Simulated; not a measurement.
Values are calculated unless marked as measured or tabulated.
Valence configurations of Bk I (all share [Rn]). Level of theory: Dirac Kohn-Sham, PBE, spin-unpolarised, spherical densities, finite nucleus; open shells fill j = l - 1/2 first; Fermi nuclear charge, rms radius 5.82 fm (estimated from 0.836 A^(1/3) + 0.57 fm) (a radial shooting solver on a logarithmic mesh with Libxc functionals). Energies are relative to 5f9 7s2; eigenvalues in eV.

| valence | E (eV) | e(5f5/2) | e(5f7/2) | e(6d3/2) | e(7p1/2) | e(7s1/2) |
|---|---|---|---|---|---|---|
| 5f9 7s2 | 0.000 | -4.069 | -2.628 | - | - | -3.937 |
| 5f9.5 7s1.5 | 1.045 | -2.058 | -0.670 | - | - | -3.480 |
| 5f8.5 7s2 7p0.5 | 1.233 | -7.021 | -5.527 | - | -1.858 | -4.796 |
| 5f9 7s1 7p1 | 2.689 | -5.291 | -3.846 | - | -1.903 | -4.665 |
| 5f8 6d1 7s2 | 2.768 | -7.793 | -6.256 | -2.153 | - | -4.511 |
| 5f9 6d1 7s1 | 2.799 | -3.586 | -2.150 | -0.976 | - | -3.798 |
| 5f8 7s2 7p1 | 3.700 | -10.118 | -8.571 | - | -2.348 | -5.604 |
| 5f7 6d2 7s2 | 8.259 | -11.575 | -9.944 | -3.040 | - | -4.899 |
| 5f7 7s2 7p2 | 12.633 | -16.617 | -14.967 | - | -3.251 | -7.108 |

NIST lists [Rn] 5f9 7s2 as the ground configuration; this level of theory agrees among the configurations tried. The energies are those of spherical spin-averaged densities, not of single terms. No valid solution was reached for [Rn] 5f10 7s1.

Timing: 10 timed runs behind this (1 unconverged or failed) lasted 0.16 to 0.94 s of wall time each (median 0.17 s), on one thread (processor not recorded).
